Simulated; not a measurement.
Calculated with an electronic-structure code (gas phase, PBE0-D4/def2-TZVP geometries, no zero-point term in ΔE). CCSD(T)/CBS is the MP2 limit (def2-TZVPP, def2-QZVPP) plus CCSD(T) − MP2 in def2-TZVPP, frozen cores. Functionals use def2-TZVPP. B3LYP here is the variant with VWN-RPA as its local correlation; programs differ in this. Each species was taken in one conformer, which may not be the lowest.

Reaction (formal exchange of groups at a B–C bond): `BCB(N)[SiH3]` + `CBOC` → `BB(C)OC` + `CB(N)[SiH3]`

```
             level  ΔE (kJ/mol)  difference from CCSD(T)/CBS
            PBE-D4         44.9                         -2.8
         r2SCAN-D4         47.0                         -0.7
           PBE0-D4         45.3                         -2.4
          B3LYP-D4         45.0                         -2.7
           ωB97X-V         44.7                         -3.0
           ωB97M-V         49.9                          2.2
            B2PLYP         47.3                         -0.4
               PBE         44.1                         -3.6
            r2SCAN         46.8                         -0.9
              PBE0         44.5                         -3.2
             B3LYP         43.6                         -4.1
     HF/def2-TZVPP         41.9                         -5.8
    MP2/def2-TZVPP         53.9                          6.2
SCS-MP2/def2-TZVPP         50.6                          2.9
   CCSD/def2-TZVPP         45.7                         -2.0
CCSD(T)/def2-TZVPP         47.7                          0.0
     HF/def2-QZVPP         42.3                         -5.4
    MP2/def2-QZVPP         54.1                          6.4
SCS-MP2/def2-QZVPP         50.6                          2.9
      HF/CBS(def2)         42.4                         -5.3
     MP2/CBS(def2)         54.0                          6.3
    CCSD/CBS(def2)         45.7                         -2.0
       CCSD(T)/CBS         47.7                            0
```

Largest T1 diagnostic among the species: 0.013.

In def2-TZVPP, CCSD(T) changes the Hartree–Fock value by +5.8 kJ/mol (the triples alone add +2.0 kJ/mol) and MP2 changes it by +12.0 kJ/mol.

CCSD(T)/CBS has its own doubt, a few kJ/mol and more with outer-core shells, so smaller differences from it don't rank the levels.

Wall-clock times of runs on species here (11 to 14 atoms): PBE-D4/def2-TZVPP single point (4 runs), 1.9 to 4.8 s each; B3LYP-D4/def2-TZVPP single point (4 runs), 3.8 to 8.5 s each; wB97X-V/def2-TZVPP single point (4 runs), 5.5 to 14 s each; wB97M-V/def2-TZVPP single point (4 runs), 8 to 21 s each; PBE0-D4/def2-TZVP relaxation (4 runs), 19 to 86 s each; CCSD(T)/def2-TZVPP single point (4 runs), 1.9 to 12 min each. They ran on 2 to 4 threads of various Arm Neoverse and Intel Xeon processors (where recorded). Some hosts were shared, and the program was a development build.
